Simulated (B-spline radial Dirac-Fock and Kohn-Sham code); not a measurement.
ΔSCF core binding energies without Breit or QED terms, calculated with a radial finite-basis atomic code.

A sound run for neutral hassium in the configuration 1s2 2s2 2p6 3s2 3p6 3d10 4s2 4p6 4d10 4f14 5s2 5p6 5d10 5f14 6s2 6p6 6d6 7s2 (predicted ground configuration): The ground state converged in 11 iterations, with total energy -42837.59218 Ha, virial ratio 1.72912 and highest orbital energy -8.71 eV. ΔSCF binding energies: K (1s) 174355.0 eV, L3 (2p3/2) 25095.8 eV, M5 (3d5/2) 5598.0 eV.

A second run, with one unsound setting: The ground state converged in 16 iterations, with total energy -51598.84049 Ha, virial ratio 1.31639 and highest orbital energy -5.15 eV. ΔSCF binding energies: K (1s) 135388.2 eV, L3 (2p3/2) 33374.6 eV, M5 (3d5/2) 4999.1 eV.

```
iter   energy (Ha)        error
   1   -50690.11475277  3.91e+01
   2   -50149.80519338  1.00e+01
   3   -51515.83726399  2.83e+00
   4   -51591.59146881  1.33e+00
   5   -51484.06522311  1.32e+00
   6   -51565.19217806  1.30e+00
   7   -51588.47958331  6.60e-01
   8   -51597.90062554  1.58e-01
   9   -51598.83258532  1.59e-02
  16   -51598.84048881  8.02e-07
```

Question: Which fault fits the second run best?
A. damping too heavy
B. spline order too low
C. speed of light below Z
D. too few quadrature points

Answer: C. The input had c_factor = 0.4174: c_factor makes c so small that Zα exceeds 1, so any numbers that come out have no meaning.
